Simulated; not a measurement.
Q: Coherent X-ray form factor from a spherical all-electron density. Calculated with a radial shooting solver on a logarithmic mesh with Libxc functionals: Dirac Kohn-Sham, PBE, spin-unpolarised, spherical densities, finite nucleus; Fermi nuclear charge, rms radius of each element as measured or else 0.836 A^(1/3) + 0.57 fm.

| sin(theta)/lambda (1/angstrom) | f0 (electrons) |
|---|---|
| 0.05 | 96.032 |
| 0.1 | 93.315 |
| 0.15 | 89.326 |
| 0.2 | 84.639 |
| 0.25 | 79.754 |
| 0.3 | 75.014 |
| 0.4 | 66.593 |
| 0.5 | 59.716 |
| 0.6 | 54.081 |
| 0.8 | 45.330 |
| 1 | 38.811 |
| 1.25 | 32.568 |
| 1.5 | 27.543 |
| 2 | 20.034 |

The species is in the configuration that NIST lists as its ground one. Which atom or ion scatters so?

A: The einsteinium ion Es2+, [Rn] 5f11. Extrapolating in s^2 from the first two rows gives f0(0) = 96.9, near the electron count 97; among species with that count, the fall with angle is slower the higher Z, and the table is that of Z = 99; from so few rows the species is fixed only to a neighbour or two.

Cost: the calculation behind this needed 0.18 s of wall time on one thread (processor not recorded).
